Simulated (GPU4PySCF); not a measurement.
Si(Ph)(OMe)3 (C₉H₁₄O₃Si), SMILES CO[Si](OC)(OC)c1ccccc1. Atoms are numbered in the order given.

```xyz
27

C     -0.9132     1.1834     2.5193
O     -1.3532     1.2980     1.1764
Si    -0.9350     0.1878     0.0513
O     -1.5290    -1.2980     0.4136
C     -2.9181    -1.5218     0.5967
O     -1.5933     0.7883    -1.3192
C     -1.4043     0.1472    -2.5694
C      0.9001    -0.0292    -0.0817
C      1.5246    -1.2625     0.1150
C      2.9048    -1.3867     0.0076
C      3.6802    -0.2755    -0.2988
C      3.0750     0.9604    -0.4979
C      1.6960     1.0791    -0.3894
H      0.1805     1.1966     2.5791
H     -1.3081     2.0332     3.0785
H     -1.2771     0.2578     2.9791
H     -3.3087    -0.9172     1.4218
H     -3.0661    -2.5777     0.8291
H     -3.4794    -1.2748    -0.3104
H     -1.8284    -0.8631    -2.5654
H     -1.9110     0.7390    -3.3334
H     -0.3406     0.0783    -2.8219
H      0.9199    -2.1307     0.3543
H      3.3763    -2.3514     0.1629
H      4.7577    -0.3717    -0.3828
H      3.6788     1.8295    -0.7371
H      1.2298     2.0480    -0.5464
```
Charge 0, spin multiplicity 1.

Geometry: ωB97X-D3(BJ)/def2-TZVP. The isomer is the one that the SMILES or the coordinates give; other isomers of the formula were not compared. One conformer was computed; it need not be the lowest.

These are PBE0/pcSseg-1 (GPU4PySCF) values and carry that method's errors.

GIAO shieldings, no solvent; atoms listed in one row are averaged. δ = σ(ref) − σ: ¹³C against TMS (σ = 186.3 ppm); ¹⁷O against H2O (σ = 334.2 ppm); ²⁹Si against TMS (σ = 352.7 ppm); ¹H against TMS (σ = 31.56 ppm), references at their B3LYP-D3(BJ)/def2-TZVP geometries, non-relativistic (references run with PySCF on processors).

Computed chemical shifts:
| nucleus | atoms | count | δ (ppm) |
|---|---|---|---|
| ¹³C | C9 | 1 | 143.7 |
| ¹³C | C13 | 1 | 141.0 |
| ¹³C | C11 | 1 | 137.1 |
| ¹³C | C10, C12 | 2 | 133.8 |
| ¹³C | C8 | 1 | 133.7 |
| ¹³C | C1, C5, C7 | 3 | 52.4 |
| ¹⁷O | O6, O2 | 2 | 21.9 |
| ¹⁷O | O4 | 1 | 17.3 |
| ²⁹Si | Si3 | 1 | -46.4 |
| ¹H | H23 | 1 | 8.06 |
| ¹H | H27 | 1 | 7.83 |
| ¹H | H25 | 1 | 7.63 |
| ¹H | H24, H26 | 2 | 7.61 |
| ¹H | H17, H18, H19 | 3 | 3.89 |
| ¹H | H20, H21, H22, H14, H15, H16 | 6 | 3.43 |
